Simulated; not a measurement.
All-electron atom: Cm2+ in [Rn] 5f7 6d1 (not the ground configuration). Calculated with a radial shooting solver on a logarithmic mesh with Libxc functionals: scalar-relativistic Kohn-Sham, PBE, spin-polarised, spherical densities, finite nucleus; open shells are filled with parallel spins first (spin-orbit coupling, left out, can overturn this in heavy ions); Fermi nuclear charge, rms radius 5.8153 fm. Some entries of the table are withheld. Estimate them.

orbital,occ.,eigenvalue (hartree),<r> (bohr),<r^2> (bohr^2)
1s down,1,-4730.217,0.01280,0.0002317
1s up,1,-4730.217,0.01280,0.0002317
2s up,1,-899.7347,0.05371,0.003441
2s down,1,-899.7333,0.05371,0.003441
2p up,3,-736.4283,0.05065,0.003149
2p down,3,-736.4270,0.05065,0.003149
3s up,1,-230.7775,0.1387,0.02205
3s down,1,-230.7469,0.1387,0.02205
3p up,3,-185.8840,0.1439,0.02404
3p down,3,-185.8518,0.1439,0.02404
3d up,5,-149.3432,0.1312,0.02010
3d down,5,-149.3177,0.1312,0.02009
4s up,1,-60.72854,0.2989,0.1008
4s down,1,-60.70873,0.2989,0.1008
4p up,3,-46.08016,0.3237,0.1189
4p down,3,-46.06381,0.3237,0.1189
4d up,5,-32.18463,0.3351,0.1291
4d down,5,-32.16638,0.3351,0.1290
4f up,7,-17.78611,0.3275,0.1250
4f down,7,-17.75675,0.3274,0.1249
5s up,1,-14.25716,0.6142,0.4215
5s down,1,-14.15967,0.6126,0.4192
5p up,3,-9.64393,0.6934,0.5393
5p down,3,-9.51707,0.6911,0.5358
5d up,5,-5.00908,0.8058,0.7367
5d down,5,-4.85623,0.8029,0.7321
6s up,1,-2.61789,1.341,2.007
6s down,1,-2.46667,1.353,2.044
6p up,3,(1),1.661,3.098
6p down,3,(2),1.690,3.213
5f up,7,-0.81433,1.205,1.766
5f down,0,-0.65786,1.242,1.907
6d up,1,(3),2.559,7.531
6d down,0,(4),2.669,8.197

Answer. 
(1) 6p up eigenvalue (hartree): -1.50531
(2) 6p down eigenvalue (hartree): -1.38545
(3) 6d up eigenvalue (hartree): -0.55840
(4) 6d down eigenvalue (hartree): -0.48803

Time and hardware: the run behind this needed 0.37 s of wall time on one thread (processor not recorded).
